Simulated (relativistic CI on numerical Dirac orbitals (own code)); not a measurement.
Calculated at this level of theory: Dirac-Coulomb-Breit CI, KLI orbitals optimised for each configuration, model QED (radiative potential, 1s self-energy scaled to tabulated hydrogen-like ionisation energies), unscaled Slater integrals (own radial code, finite nucleus).

The strongest absorption lines from the ground level of an ion, among the configurations computed and to levels below about 1030 eV (vacuum wavelength in nm, gf): 2.2113 (0.00076), 3.1415 (3.4), 3.6713 (1.4).

Question: Which ion is it?
A. Md³⁷⁺
B. Mt⁴⁵⁺
C. Nh⁴⁹⁺
D. Db⁴¹⁺

Answer: B. Mt⁴⁵⁺ has 64 electrons and the ground level 4f¹⁴5s²5p² ³P0; the strongest line goes to 4f¹⁴5s²5p5d ³D°1. The pattern of lines fixes the number of electrons, and along that sequence the line energies rise steadily with the charge (about as its square where n changes within one kind of shell, about linearly where n is kept but much faster in heavy ions where fine structure, which grows about as Z⁴, sets the gap, and irregularly where shells cross), which fixes Z. Configurations outside the model, such as inner-shell arrays, can give stronger lines. At this charge energies of transitions that change n are usually good to better than 1 %, and those within a shell (Δn = 0) to a few per cent.

LS names give the leading component of a level, which can be under half, so a name can repeat, a term be missing and a line seem to break the LS rules.

Timing: the run behind this took 2.2 s on one thread (processor not recorded).
